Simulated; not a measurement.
Reactions of C₂H₇B₂N (`BC=C(B)N`).

Computed with an electronic-structure code on PBE0-D4/def2-TZVP structures; ΔE is electronic, products minus reactants. CCSD(T)/CBS is the MP2 limit (def2-TZVPP, def2-QZVPP) plus CCSD(T) − MP2 in def2-TZVPP, frozen cores. This one scheme is used for every species. Double bonds are as drawn, so ΔE can hold a change between cis and trans. Scalar relativity is left out up to krypton. Each species was taken in one conformer, which may not be the lowest. Close contacts that the SMILES don't draw, and that count in the energies: S···B 2.17 Å in `BC=S`.

```
                                                         reaction  CCSD(T)/CBS(def2) (eV)
`B/C=C(/B)N` + `C[CH2][Zn][F]` → `[BH2][Zn][CH2]C` + `B/C=C(/N)F`                    1.95
                  `B/C=C(/B)N` + `N=CC=S` → `BC=S` + `BC=C(N)C=N`                       ?
      `B/C=C(/B)N` + `NC/C(O)=C\F` → `B/C=C(\O)CN` + `B/C=C(/N)F`                   -0.55
          `B/C=C(/B)N` + `BO[SiH2]F` → `BO[SiH2]B` + `B/C=C(/N)F`                    2.51
```

(1) Fill in the missing values. (Estimate.)

Largest T1 diagnostic: 0.021, for `BC=S`.

Results:

(1) Computed: `B/C=C(/B)N` + `N=CC=S` → `BC=S` + `BC=C(N)C=N`: -0.12 eV.

Wall times of runs on species here (6 to 14 atoms): PBE0-D4/def2-TZVPP single point (11 runs), 0.75 to 6.5 s each on 2 to 4 threads; CCSD(T)/def2-QZVPP single point, 3.9 min on 2 threads. They ran on various Arm Neoverse and Intel Xeon processors. The hosts were shared, so the times are rough. The program was a development build.
